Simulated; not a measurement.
All-electron atom: Sg4+ in [Xe] 4f14 5d10 5f14 6s1.75 6p6 6d2.25 (fractional occupations, a model configuration).

Calculated with a radial shooting solver on a logarithmic mesh with Libxc functionals: Dirac Kohn-Sham, LDA (Slater exchange, Perdew-Wang correlation), spin-unpolarised, spherical densities, finite nucleus; open shells fill j = l - 1/2 first; Fermi nuclear charge, rms radius 5.97 fm (estimated from 0.836 A^(1/3) + 0.57 fm).

Energy parts (hartree):
| part | energy |
|---|---|
| total | -40722.1332 |
| kinetic | 54900.1207 |
| electron-nucleus | -109663.0772 |
| Hartree | 14648.6452 |
| exchange-correlation | -607.8219 |

Orbitals (lengths in bohr, moments of r in powers of bohr):
orbital,occ.,eigenvalue (hartree),<1/r>,small-component weight
1s1/2,2,-6065.168,162.4,1.79e-01
2s1/2,2,-1201.406,42.68,4.35e-02
2p1/2,2,-1167.548,42.96,4.40e-02
2p3/2,4,-874.9414,26.91,3.45e-02
3s1/2,2,-317.6639,15.17,1.52e-02
3p1/2,2,-301.4023,15.16,1.53e-02
3p3/2,4,-231.5609,10.88,1.24e-02
3d3/2,4,-205.9316,10.78,1.24e-02
3d5/2,6,-193.1880,10.07,1.17e-02
4s1/2,2,-88.66932,6.493,5.83e-03
4p1/2,2,-80.88333,6.404,5.74e-03
4p3/2,4,-61.42796,4.939,4.66e-03
4d3/2,4,-49.18987,4.773,4.44e-03
4d5/2,6,-45.87270,4.520,4.20e-03
4f5/2,6,-29.74440,4.297,3.85e-03
4f7/2,8,-28.79224,4.203,3.76e-03
5s1/2,2,-22.66125,2.984,2.13e-03
5p1/2,2,-19.29895,2.878,2.02e-03
5p3/2,4,-13.96271,2.307,1.59e-03
5d3/2,4,-9.04793,2.094,1.35e-03
5d5/2,6,-8.27269,1.989,1.26e-03
5f5/2,6,-2.67525,1.549,8.08e-04
5f7/2,8,-2.53759,1.506,7.72e-04
6s1/2,1.75,-4.82441,1.273,5.60e-04
6p1/2,2,-3.72467,1.158,4.73e-04
6p3/2,4,-2.76863,0.9219,3.28e-04
6d3/2,2.25,-1.54049,0.6935,1.86e-04
6d5/2,0,-1.46095,0.6580,1.69e-04
6f5/2,0,-0.63333,0.3527,5.08e-05
6f7/2,0,-0.62789,0.3491,5.06e-05
7s1/2,0,-1.46011,0.5308,1.20e-04
7p1/2,0,-1.17787,0.4702,9.75e-05
7p3/2,0,-0.99930,0.4056,7.89e-05
7d3/2,0,-0.66432,0.3161,5.27e-05
7d5/2,0,-0.64444,0.3067,5.02e-05

The highest occupied level is 6d3/2 at -41.919 eV. The density falls to 0.001 e/bohr^3 at r = 3.35 bohr.

Timing: the run behind this needed 0.3 s of wall time on one thread (processor not recorded).
